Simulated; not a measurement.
C₂H₅AsSi, SMILES `[SiH3][As]1C=C1`, 9 atoms. Total charge 0; spin multiplicity 1. Correlated methods include outer-core shells of As, which these sets cover unevenly. Scalar relativity is left out up to krypton. All runs use 4 threads of a server CPU on a shared host. Correlated methods freeze the cores.

Problem. Give the basis size and wall time and peak host memory of each of these runs. RKS ωB97M-V/def2-QZVPP energy; RKS r2SCANh-D4/def2-TZVPP energy; RKS PBE-D4/def2-TZVPP energy and forces; RHF-MP2/def2-QZVPP energy; RKS ωB97M-V/def2-SVP energy; direct RPA on PBE orbitals/def2-TZVPP energy; RKS PBE0-D4/def2-SVP energy; RKS PBE0-D4/def2-TZVP relaxation (5 steps); RHF-CCSD(T)/def2-SVP energy; RKS revPBE-D4/def2-TZVPP energy; RHF-CCSD(T)/def2-TZVPP energy; RKS PBE0-D4/def2-QZVPP energy. (Best estimate.)

Solution. The calculation gave: Other jobs shared the machine, so times are rough.

```json
{"level": "RKS PBE0-D4/def2-SVP", "job": "energy", "functions": "103", "wall time": "1.2 s", "peak host memory (GiB)": "0.21"}
{"level": "RKS revPBE-D4/def2-TZVPP", "job": "energy", "functions": "222", "wall time": "2.2 s", "peak host memory (GiB)": "0.28"}
{"level": "RKS PBE-D4/def2-TZVPP", "job": "energy and forces", "functions": "222", "wall time": "3.1 s", "peak host memory (GiB)": "0.28"}
{"level": "RHF-CCSD(T)/def2-SVP", "job": "energy", "functions": "103", "wall time": "4.7 s", "peak host memory (GiB)": "0.42"}
{"level": "RKS ωB97M-V/def2-SVP", "job": "energy", "functions": "103", "wall time": "5 s", "peak host memory (GiB)": "0.32"}
{"level": "RKS r2SCANh-D4/def2-TZVPP", "job": "energy", "functions": "222", "wall time": "6 s", "peak host memory (GiB)": "0.58"}
{"level": "direct RPA on PBE orbitals/def2-TZVPP", "job": "energy", "functions": "222", "wall time": "6.5 s", "peak host memory (GiB)": "0.53"}
{"level": "RKS PBE0-D4/def2-QZVPP", "job": "energy", "functions": "423", "wall time": "12 s", "peak host memory (GiB)": "1.5"}
{"level": "RKS PBE0-D4/def2-TZVP", "job": "relaxation (5 steps)", "functions": "177", "wall time": "19 s", "peak host memory (GiB)": "0.47"}
{"level": "RKS ωB97M-V/def2-QZVPP", "job": "energy", "functions": "423", "wall time": "23 s", "peak host memory (GiB)": "1.8"}
{"level": "RHF-MP2/def2-QZVPP", "job": "energy", "functions": "423", "wall time": "27 s", "peak host memory (GiB)": "2.2"}
{"level": "RHF-CCSD(T)/def2-TZVPP", "job": "energy", "functions": "222", "wall time": "100 s", "peak host memory (GiB)": "3.4"}
```
